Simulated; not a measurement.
Computed order of ionisation of americium. At each step one electron was removed from each of the four highest sub-shells of the ion before, moves of one valence electron (up to charge 6) and mostly the configuration listed by NIST too were tried, and the lowest configuration was kept. Calculated with a radial shooting solver on a logarithmic mesh with Libxc functionals: scalar-relativistic Kohn-Sham, BLYP, spin-polarised, spherical densities, finite nucleus; Fermi nuclear charge, rms radius of each element as measured or else 0.836 A^(1/3) + 0.57 fm. Open shells are filled with parallel spins first.

species  lowest configuration found                 NIST configuration  margin to the next tried (eV)  IE (eV)  NIST IE (eV)       kind
Am                     [Rn] 5f7 7s2                               same                          1.987    5.933         5.974       exp.
Am+                    [Rn] 5f7 7s1                               same                          2.340   12.212          11.7  semi-emp.
Am2+                       [Rn] 5f7                               same                          3.660   23.755          21.7  semi-emp.
Am3+                       [Rn] 5f6                               same                          8.454   38.085          36.8  semi-emp.
Am4+                       [Rn] 5f5                               same                         12.596   53.752            50     theory
Am5+                       [Rn] 5f4                               same                         13.116   70.548            68     theory
Am6+                       [Rn] 5f3                               same                         11.082   88.337            95     theory
Am7+                       [Rn] 5f2  [Hg] 5f3 6p5 lies 8.798 eV higher                          8.798   107.02           110     theory
Am8+                       [Rn] 5f1             differs (not computed)                          6.295   126.52           125     theory
Am9+                           [Rn]             differs (not computed)                          3.601   147.51           141     theory
Am10+                      [Hg] 6p5             differs (not computed)                         37.961   162.62           163     theory
Am11+                      [Hg] 6p4             differs (not computed)                         38.953   177.92           184     theory
Am12+                      [Hg] 6p3             differs (not computed)                         39.935   197.21           206     theory
Am13+                      [Hg] 6p2                               same                         37.197   213.36           225     theory

Reference values: NIST Atomic Spectra Database (exp. = measured, semi-emp. = semi-empirical, theory = theoretical value adopted there). Open shells are spherical and high-spin; term and fine-structure splittings are not resolved. Spin-orbit splitting is averaged out at the scalar-relativistic level. Tried without a valid solution: [Rn] 5f8 7s1.

Beside tabulated values, note that scalar-relativistic runs lack spin-orbit coupling.

Run times: 15 timed runs behind this took 0.45 to 5.4 s of wall time each (median 0.47 s), on one thread (processor not recorded).
